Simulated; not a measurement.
Reactions of CH4F2OSeTi, SMILES `C[Se][Ti]([OH])([F])[F]`.

Isolated molecules relaxed with PBE0-D4/def2-TZVP; ΔE leaves out vibrations. CBS: MP2 limit from def2 TZ/QZ plus the TZ coupled-cluster correction, frozen cores. This one scheme is used for every species. For Se, Ti outer-core shells are correlated without core-valence functions, which leaves a few kJ/mol of doubt a bond. Scalar relativity is left out up to krypton. One conformer a species, not always the lowest.

**Question.** Order these by ΔE at CCSD(T)/CBS, lowest first. (Estimate.)
A. `C[Se][Ti]([OH])([F])[F]` + `N=C(O)O` → `COC(=N)O` + `[OH][Ti]([F])([F])[SeH]`
B. `C[Se][Ti]([OH])([F])[F]` + `N=C[SeH]` → `C/N=C/[SeH]` + `[OH][Ti]([F])([F])[SeH]`
C. `C[Se][Ti]([OH])([F])[F]` + CH₃OH → `C[O][Ti]([OH])([F])[F]` + `C[SeH]`
D. `C[Se][Ti]([OH])([F])[F]` + `NC[SeH]` → `[OH][Ti]([F])([F])[SeH]` + `C[Se]CN`
E. `C[Se][Ti]([OH])([F])[F]` + `C#CF` → `[OH][Ti]([F])([F])[F]` + `C#C[Se]C`

**Answer.** E (-41.4 kcal/mol), C (-8.9 kcal/mol), D (-4.0 kcal/mol), B (+3.1 kcal/mol), A (+8.9 kcal/mol).

Largest T1 diagnostic: 0.023, for `[OH][Ti]([F])([F])[F]`.

Wall-clock times of runs on species here: PBE0-D4/def2-TZVP vibrational analysis (9 runs), 20 s to 2.3 min each. They ran on 2 to 4 threads of various AMD EPYC and Arm Neoverse processors (where recorded). Some shared hosts; development build.
